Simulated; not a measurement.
`CB(N)B(O)Cl` + `FCCl` → `CB(N)Cl` + `OB(Cl)CF`  (formal exchange of groups at a B–B bond)

Gas-phase electronic energies from the program, PBE0-D4/def2-TZVP geometries. CCSD(T)/CBS is the MP2 limit (def2-TZVPP, def2-QZVPP) plus CCSD(T) − MP2 in def2-TZVPP, frozen cores. This one scheme is used for every species. Functionals use def2-TZVPP. HSE06 is defined as in plane-wave codes. Each species was taken in one conformer, which may not be the lowest.

`CB(N)B(O)Cl`:

Cartesian coordinates in Å:
```
C 1.095 -1.048 0.802
B 0.094 -0.283 -0.134
N -0.291 -0.813 -1.362
B -0.599 1.234 0.263
O -1.439 1.852 -0.598
Cl -0.251 2.062 1.809
H 1.447 -2.003 0.401
H 0.636 -1.238 1.778
H 1.971 -0.425 1.017
H -0.931 -0.341 -1.980
H 0.041 -1.696 -1.717
H -1.773 2.698 -0.279
```

`FCCl`:

Cartesian coordinates in Å:
```
F -1.237 -0.120 0.546
C 0.036 -0.100 0.084
Cl 0.219 1.132 -1.169
H 0.271 -1.065 -0.362
H 0.711 0.154 0.901
```

`CB(N)Cl`:

```xyz
9

C     1.180   -0.180   -0.083
B    -0.375   -0.336   -0.055
N    -1.255    0.709    0.195
Cl   -1.092   -1.944   -0.359
H     1.643   -0.841    0.656
H     1.515    0.841    0.115
H     1.576   -0.488   -1.055
H    -2.253    0.592    0.210
H    -0.940    1.646    0.376
```

`OB(Cl)CF`:

Cartesian coordinates in Å:
```
O -1.138 1.175 -0.577
B -0.655 0.250 0.278
Cl -1.601 -0.102 1.706
C 0.715 -0.489 0.005
F 1.066 -1.407 0.971
H -0.584 1.334 -1.347
H 1.526 0.249 -0.075
H 0.670 -1.010 -0.961
```

Question: Is it downhill or uphill in electronic energy at CCSD(T)/CBS, and by how much? (Estimate.)

Answer: the program gave: Downhill: ΔE = -1.54 eV.

Question: What do these levels give: r2SCAN-D4, r2SCANh-D4, HSE06-D4, r2SCAN, r2SCAN0, CAM-B3LYP? (An estimate is asked.)

Answer: Computed: r2SCAN-D4 -1.57, r2SCANh-D4 -1.59, HSE06-D4 -1.53, r2SCAN -1.58, r2SCAN0 -1.62, CAM-B3LYP -1.58 eV.

Question: What do rigid-rotor, harmonic-oscillator terms from PBE0-D4/def2-TZVP frequencies (298.15 K, 1 bar) make of the CCSD(T)/CBS value? (An estimate is asked.)

Answer: Computed: ΔZPE = -0.01 eV, ΔH = -1.55 eV, ΔS = -6 J/(mol·K), ΔG = -1.54 eV. Modes under 50 cm⁻¹ make the entropy rough.

Largest T1 diagnostic among the species: 0.013.

Leaving LDA and LC-ωPBE aside and taking each functional with its dispersion term where it has one, the values, not all of them listed here, spread over 0.20 eV, from B97M-V to revPBE-D4. LDA lies −0.05 eV from PBE without D4. From BLYP to BHLYP (50 % exact exchange), in def2-TZVPP and without D4, ΔE moves by −0.16 eV.

Wall times of runs on species here (5 to 12 atoms): revPBE-D4/def2-TZVPP single point (4 runs), 0.55 to 2.7 s each on 2 to 4 threads; LC-wPBE/def2-TZVPP single point (4 runs), 0.7 to 3.1 s each on 2 to 4 threads; r2SCAN-D4/def2-TZVPP single point (4 runs), 1.4 to 5.5 s each on 2 to 4 threads; CCSD(T)/def2-QZVPP single point (2 runs), 16 to 20 s each on 2 to 4 threads, plus one NVIDIA H100 GPU for one of the runs; PBE0-D4/def2-TZVP relaxation (3 runs), 18 to 34 s each on 2 to 4 threads; PBE0-D4/def2-TZVP vibrational analysis (4 runs), 9.5 s to 3.6 min each on 2 to 4 threads. They ran on AMD EPYC 7R13 or Arm Neoverse V2 (where recorded). Some hosts and some GPUs were shared with other jobs. The program was a development build.
